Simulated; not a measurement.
```yaml
crystal:
  periodic: [false, false, false]
  atoms:
    - {symbol: C, position_ang: [0.382244, -2.008483, -0.387992]}
    - {symbol: S, position_ang: [-0.118399, -1.174302, 1.126928]}
    - {symbol: C, position_ang: [-0.239406, 0.514549, 0.688105]}
    - {symbol: N, position_ang: [-0.576095, 1.410608, 1.533621]}
    - {symbol: B, position_ang: [0.048896, 1.105422, -0.773168]}
    - {symbol: O, position_ang: [-0.106758, 2.427438, -0.873384]}
    - {symbol: H, position_ang: [1.352758, -1.659951, -0.736400]}
    - {symbol: H, position_ang: [0.460518, -3.062702, -0.120503]}
    - {symbol: H, position_ang: [-0.363905, -1.898035, -1.172732]}
    - {symbol: H, position_ang: [-0.765788, 1.060275, 2.472632]}
    - {symbol: H, position_ang: [0.376947, 0.476341, -1.732311]}
    - {symbol: H, position_ang: [-0.374011, 2.753740, 0.009203]}
basis:
  gaussian: {orbitals: cc-pVTZ-DK}
hamiltonian: {xc: {name: CCSD(T)}}
```

```sh
$ dft run in.yaml --threads 4 --pin off --events-out ev --progress --plain --max-ram 10444MiB
```

Shortened log:

```
Error: YAML parse error: error: line 18 column 19: hamiltonian.xc: no functional is named "CCSD(T)"; the names, which are not case-sensitive, are SVWN5, SPW92, PBE, PBE0, PBEsol, revPBE, revPBE0, RPBE, rPW86-PBE, HSE06, wPBEh, LC-wPBE, HISS, HF, BLYP, B3LYP, B3LYP5, BHLYP, CAM-B3LYP, r2SCAN, r2SCANh, r2SCAN0, r2SCAN50, B97, wB97, wB97X, wB97X-V, B97M-V, wB97M-V, B2PLYP, B2GP-PLYP, PBE0-DH, PBE-QIDH
16 | basis:
17 |   gaussian: {orbitals: cc-pVTZ-DK}
18 | hamiltonian: {xc: {name: CCSD(T)}}
```

Problem. Something in this input is off. What?

Solution. The method's name isn't one that the program takes here. The input was rejected before any iteration.

HSE06 is defined as in plane-wave codes.
